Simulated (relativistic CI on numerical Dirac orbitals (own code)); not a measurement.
Computed by Dirac-Coulomb-Breit CI, orbitals from a KLI potential per configuration, model QED, unscaled Slater integrals (own radial code, finite nucleus).

The strongest absorption lines from the ground level of an ion, among the configurations computed and to levels below about 20100 eV (vacuum wavelength in nm, gf): 0.06214 (0.24), 0.07266 (0.48), 0.07668 (0.22), 0.07869 (0.97), 0.08088 (0.3), 0.09545 (2.3), 0.09720 (0.12), 0.10746 (0.18).

Task: Which ion is it?
A. Fr79+
B. Fr75+
C. Fr77+
D. Tl71+

Result: C. Fr77+ has 10 electrons and the ground level 2s²2p⁶ ¹S0; the strongest line goes to 2s²2p⁵3d ¹P°1. The pattern of lines fixes the number of electrons, and along that sequence the line energies rise steadily with the charge (about as its square where n changes within one kind of shell, about linearly where n is kept but much faster in heavy ions where fine structure, which grows about as Z⁴, sets the gap, and irregularly where shells cross), which fixes Z. Configurations outside the model, such as inner-shell arrays, can give stronger lines. At this charge energies of transitions that change n are usually good to better than 1 %, and those within a shell (Δn = 0) to a few per cent.

LS names give the leading component of a level, which can be under half, so a name can repeat, a term be missing and a line seem to break the LS rules.

The run behind this took 0.46 s of wall time on one thread (processor not recorded).
